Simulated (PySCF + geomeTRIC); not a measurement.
Species: [Zn(N(CH3)2)2] (charge 0, multiplicity 1).

Task: Give a relaxed geometry from TPSS-D3(BJ)/def2-SVP run with PySCF + geomeTRIC.

Result: Several could match; the one computed here: the end point of this relaxation, one of several conformers.
Cartesian coordinates (Å) in one orientation:
```xyz
19

Zn     0.277    -0.200    -0.059
N      0.474    -0.524     1.716
C      1.770    -0.626     2.357
C     -0.615    -0.993     2.549
H      1.805    -0.039     3.304
H      2.044    -1.675     2.625
H      2.568    -0.235     1.701
H     -0.519    -2.069     2.830
H     -0.674    -0.421     3.504
H     -1.586    -0.872     2.036
N     -0.018     0.196    -1.805
C      0.144    -0.775    -2.869
C     -0.148     1.557    -2.287
H     -0.720    -0.757    -3.574
H      1.058    -0.599    -3.486
H      0.213    -1.800    -2.463
H      0.746     1.904    -2.859
H     -1.022     1.667    -2.969
H     -0.297     2.261    -1.449
```
